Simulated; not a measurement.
Task: All-electron atom: the americium ion Am59+ in [Kr]. All-electron calculation, Dirac Kohn-Sham, LDA (Slater exchange, Perdew-Wang correlation), spin-unpolarised, spherical densities, finite nucleus; Fermi nuclear charge, rms radius 5.9048 fm. Program: a radial shooting solver on a logarithmic mesh with Libxc functionals.

Spin-orbit splittings of the eigenvalues, e(l+1/2) - e(l-1/2), with zeta = 2 splitting/(2l+1) and mean radii in bohr:

| shell | occ. | splitting (eV) | zeta (eV) | <r> j=l-1/2 | <r> j=l+1/2 |
|---|---|---|---|---|---|
| 2p | 6 | 4497 | 2998 | 0.04330 | 0.05390 |
| 3p | 6 | 1082 | 721.0 | 0.1295 | 0.1475 |
| 3d | 10 | ? | ? | 0.1266 | 0.1319 |
| 4p | 6 | 367.9 | 245.3 | 0.2714 | 0.2974 |

Estimate the 3d splitting.

Result: 218.6 eV (zeta = 87.46 eV).

The calculation behind this needed 0.1 s on one thread (processor not recorded).
